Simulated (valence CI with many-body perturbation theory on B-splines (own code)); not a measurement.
## Missing levels of Mc83+

Computed by configuration interaction combined with many-body perturbation theory (CI+MBPT): four valence electrons over a frozen Dirac-Fock core [Ar] 3d10, radial functions for each j: 11 s, 11 p, 10 d, 8 f, 5 g, 2 h, with the one-electron correlation potential Σ1 (screened to all orders), the two-electron term Σ2, the three-electron term Σ3, Breit, model QED; selected single and double excitations, second order for the rest, scaled by the run's own slope (own B-spline code, finite nucleus).

No measured spectrum was set against this ion. As an estimate, large intervals hold to a few tenths of a per cent, small ones and those within an open d or f shell to about a per cent. Among the levels kept, up to 480 cm⁻¹ of a level comes from second order outside the variational space, and about a tenth of that is noise between levels of different J, which matters for small intervals. The list stops below the first excitations out of the core. The start configuration was taken from a lighter ion of the sequence.

| Level | E (× 10³ cm⁻¹) |
| --- | --- |
| (4s^2 4p1/2^2) J=0 | 0.00 |
| (4s^2 4p1/2 4p3/2) J=1 | ? |
| (4s^2 4p1/2 4p3/2) J=2 | 9044.5 |
| (4s 4p1/2^2 4p3/2) J=2 | 10744 |
| (4s 4p1/2^2 4p3/2) J=1 | ? |
| (4s^2 4p1/2 4d3/2) J=2 | 11463 |
| (4s^2 4p1/2 4d3/2) J=1 | 11757 |
| (4s^2 4p1/2 4d5/2) J=2 | 13182 |
| (4s^2 4p1/2 4d5/2) J=3 | 13204 |
| (4s 4p1/2^2 4d3/2) J=1 | 13237 |
| (4s 4p1/2^2 4d3/2) J=2 | 13302 |
| (4s 4p1/2^2 4d5/2) J=3 | 14919 |
| (4s 4p1/2^2 4d5/2) J=2 | 15039 |
| (4s^2 4p1/2 4f5/2) J=3 | ? |
| (4s^2 4p1/2 4f5/2) J=2 | 15865 |
| (4s^2 4p1/2 4f7/2) J=3 | 16331 |
| (4s^2 4p1/2 4f7/2) J=4 | ? |
| (4s 4p1/2^2 4f5/2) J=2 | 17539 |
| (4s 4p1/2^2 4f5/2) J=3 | ? |
| (4s 4p1/2^2 4f7/2) J=4 | ? |

Levels are named by their leading jj configuration (3d3/2^4 stands for four electrons in 3d with j = 3/2), which in mixed levels can hold well under half, so a name can repeat and another be missing.

(1) The levels stand in rising order. What does the calculation give for the missing energies?

## Answers

(1) (4s^2 4p1/2 4p3/2) J=1 8989.0; (4s 4p1/2^2 4p3/2) J=1 10945; (4s^2 4p1/2 4f5/2) J=3 15758; (4s^2 4p1/2 4f7/2) J=4 16339; (4s 4p1/2^2 4f5/2) J=3 17567; (4s 4p1/2^2 4f7/2) J=4 18082.

Cost: the calculation behind this took 2.2 min of wall time on one thread of Arm Neoverse V2. The host was shared, so the time is rough.
